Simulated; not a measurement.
The cluster Ge5C. The state is a singlet with charge 0. Geometry PBE-D4/def2-SVP, basis def2-TZVP.

```tsv
atom	x (Å)	y (Å)	z (Å)
Ge1	-0.617	-0.887	1.987
Ge2	-1.231	0.895	0.273
Ge3	0.037	-1.493	-0.400
Ge4	1.492	0.498	1.045
Ge5	-0.385	0.425	-2.234
C6	0.705	0.563	-0.671
```

| run | HOMO (eV) | LUMO (eV) |
| --- | --- | --- |
| A | -6.12 | -2.85 |
| B | -5.30 | -3.44 |
| C | -6.29 | -2.90 |
| D | -5.56 | -3.50 |
| E | -5.89 | -2.91 |

B3LYP takes the VWN-RPA correlation. Another isomer (singlet) lies 0.48 eV lower at PBE0-D4/def2-TZVP; other spin states weren't run for this one.

Q: The runs used B3LYP, PBE, PBE0, r2SCAN, r2SCAN0. Estimate which is which.

A: A PBE0 (25 % exact exchange); B PBE (0 % exact exchange); C r2SCAN0 (25 % exact exchange); D r2SCAN (0 % exact exchange); E B3LYP (20 % exact exchange). Exact exchange lowers occupied and raises empty levels; among semilocal functionals meta-GGAs tend to open the gap a little, and such runs are hard to tell apart. The gap grows from 1.86 eV (PBE) to 3.39 eV (r2SCAN0).

Time and hardware: 5 timed runs behind this (inputs of 6 atoms) needed 3.1 to 9.5 s of wall time each (median 7 s), on 4 threads of Intel Xeon 6975P-C. The hosts were shared, so the times are rough. The program was a development build.
